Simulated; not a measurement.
Reactions of AlH$_{5}$OSSi (`O[SiH]([AlH2])S`).

Isolated molecules relaxed with PBE0-D4/def2-TZVP; ΔE leaves out vibrations. CCSD(T)/CBS is the MP2 limit (def2-TZVPP, def2-QZVPP) plus CCSD(T) − MP2 in def2-TZVPP, frozen cores. This one scheme is used for every species, atoms too. No spin–orbit coupling; open shells (•) take unrestricted orbitals. Spin–orbit coupling would lower the free atoms: a little for Al, O, S, Si. def2 core potentials past Kr. Bonds to Nb, Te are less sure, by a few kJ/mol each and by 10 to 20 or more in all where they break to atoms, as the def2 sets lack core-valence functions. One conformer a species, not always the lowest. Close contacts that the SMILES don't draw, and that count in the energies: S···Al 2.49 Å in `O[SiH]([AlH2])S`; S···Al 2.53 Å in `F[SiH]([AlH2])S`.

Task: Order these by ΔE at CCSD(T)/CBS, lowest first. (Estimate.)
A. `O[SiH]([AlH2])S` → Al• + 5 H• + O• + S• + Si•
B. `O[SiH]([AlH2])S` → `[OH][AlH2]` + `[SiH]S`
C. `O[SiH]([AlH2])S` + `CC[TeH]` → `[AlH2][CH2]C[TeH]` + `O[SiH2]S`
D. `O[SiH]([AlH2])S` + `[CH3][Nb]([OH])([F])=[S]` → `F[SiH]([AlH2])S` + `[CH3][Nb]([OH])([OH])=[S]`
E. `O[SiH]([AlH2])S` + `C[SiH2]N` → `C[SiH2][NH][AlH2]` + `O[SiH2]S`
F. `O[SiH]([AlH2])S` + H₂O → `O[SiH](O)S` + `[AlH3]`
G. `O[SiH]([AlH2])S` + CH₃SH → `CS[SiH](O)S` + `[AlH3]`
H. `O[SiH]([AlH2])S` + `OCB[SiH3]` → `O[SiH]([SiH3])S` + `OC[BH][AlH2]`

Result: E (-110.8 kJ/mol), F (-101.9 kJ/mol), G (-63.8 kJ/mol), D (-6.5 kJ/mol), C (+11.3 kJ/mol), H (+22.3 kJ/mol), B (+121.0 kJ/mol), A (+2727.8 kJ/mol).

Largest T1 diagnostic: 0.023, for `[CH3][Nb]([OH])([F])=[S]`.

Wall times of runs on species here (3 to 12 atoms): PBE0-D4/def2-TZVPP single point (19 runs), 0.2 to 4.7 s each; MP2/def2-QZVPP single point (14 runs), 7 to 29 s each; PBE0-D4/def2-TZVP relaxation (19 runs), 0.8 s to 1.7 min each; PBE0-D4/def2-TZVP vibrational analysis (17 runs), 0.8 s to 3.1 min each. They ran on 2 to 4 threads of various AMD EPYC, Arm Neoverse and Intel Xeon processors (where recorded). Some hosts were shared with other jobs. The program was a development build.
